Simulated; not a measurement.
Values are calculated unless marked as measured or tabulated.
Correlation energies from several functionals, in hartree. Species: Eu [Xe] 4f7 6s2; O4+ [He] 2s2; No [Rn] 5f14 7s2; As [Ar] 3d10 4s2 4p3; Mc [Rn] 5f14 6d10 7s2 7p3. Code: a radial shooting solver on a logarithmic mesh with Libxc functionals. Model: non-relativistic Kohn-Sham, exchange-only B88, spin-polarised, spherical densities, point nucleus. Every spin shell is full or empty, so the densities are truly spherical. Functionals are evaluated on that one density, not self-consistently.

| functional | Eu | O4+ | No | As | Mc |
|---|---|---|---|---|---|
| PW92 | -6.1708 | -0.30769 | -10.971 | -2.9252 | -12.515 |
| PZ | -6.1640 | -0.30713 | -10.984 | -2.9197 | -12.532 |
| PBE | -3.5196 | -0.10076 | -6.6117 | -1.5559 | -7.6150 |
| LYP | -3.2438 | -0.12389 | -5.6492 | -1.5557 | -6.3885 |
| TPSS | -3.5217 | -0.10266 | -6.6091 | -1.5584 | -7.6069 |
| revTPSS | -3.5606 | -0.10725 | -6.6583 | -1.5836 | -7.6597 |
| SCAN | -3.5667 | -0.10279 | -6.6869 | -1.5681 | -7.6669 |
| r2SCAN | -3.5832 | -0.10313 | -6.6933 | -1.5793 | -7.6688 |
| B95 | -4.3408 | -0.13213 | -8.2679 | -1.8571 | -9.5371 |

Timing: 5 timed runs behind this took 0.08 to 0.4 s of wall time each (median 0.28 s), on one thread (processor not recorded).
